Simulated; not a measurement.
Values are calculated unless marked as measured or tabulated.
All-electron atom: Pm in [Xe] 4f5 6s2. Code: a radial shooting solver on a logarithmic mesh with Libxc functionals. Model: scalar-relativistic Kohn-Sham, LDA (Slater exchange, Perdew-Wang correlation), spin-polarised, spherical densities, finite nucleus; open shells are filled with parallel spins first (spin-orbit coupling, left out, can overturn this in heavy ions); Fermi nuclear charge, rms radius 4.962 fm.

Local quantities along the radius. ELF = 1/(1 + alpha^2) is the electron localisation function; alpha = (tau - tau_W)/tau_unif compares the Pauli kinetic energy density with that of the uniform gas (summed over spins). tau is taken from the large components.

r (bohr)	ELF	alpha
0.0008216	0.999	0.02393
0.001122	0.999	0.02409
0.001533	0.999	0.02500
0.002078	0.999	0.02688
0.002839	0.999	0.03034
0.003879	0.999	0.03636
0.005299	0.998	0.04703
0.007182	0.996	0.06637
0.009811	0.989	0.1069
0.0134	0.962	0.2001
0.01831	0.841	0.4353
0.02482	0.525	0.9510
0.0339	0.325	1.441
0.04632	0.484	1.033
0.06328	0.724	0.6180
0.08576	0.682	0.6828
0.1172	0.371	1.302
0.1601	0.471	1.059
0.2187	0.745	0.5857
0.2963	0.526	0.9487
0.4049	0.244	1.759
0.5531	0.710	0.6396
0.7556	0.617	0.7880
1.032	0.312	1.485
1.399	0.540	0.9223
1.911	0.587	0.8381
2.611	0.184	2.108
3.567	0.221	1.878
4.835	0.864	0.3972
6.605	0.981	0.1393
9.023	0.967	0.1835
12.33	0.625	0.7745

On this mesh the ELF has minima near r = 0.034, 0.14, 0.40, 1.0, 3.0 bohr, which separate the shells, and maxima near 0.074 (0.74), 0.22 (0.74), 0.64 (0.73), 1.6 (0.64), 7.7 (0.98).

The run behind this needed 0.32 s on one thread of Arm Neoverse N1. The host was shared with other jobs, which can slow a run.
